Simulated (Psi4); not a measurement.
H3F2GaS (SMILES S.[F][GaH][F]), singlet, at the geometry of the source list.

The Psi4 input:
```
memory 2 GB

molecule {
0 1
  Ga    0.21930000   -0.59790000   -0.80100000
  H    -0.05470000   -2.07680000   -0.73160000
  F     1.74600000   -0.03750000   -0.10290000
  F    -0.31900000    0.31540000   -2.18730000
  S    -1.07140000    0.72160000    0.98820000
  H    -0.44180000    0.06910000    1.96840000
  H    -0.07840000    1.60630000    0.86610000
}

set basis sto-3g

energy('r2scan')
print_variables()
```

Problem. What nuclear repulsion energy does R2SCAN/STO-3G (Psi4) give?

Solution. 379.7281 Eh

Problem. What number of basis functions does R2SCAN/STO-3G give?

Solution. 40
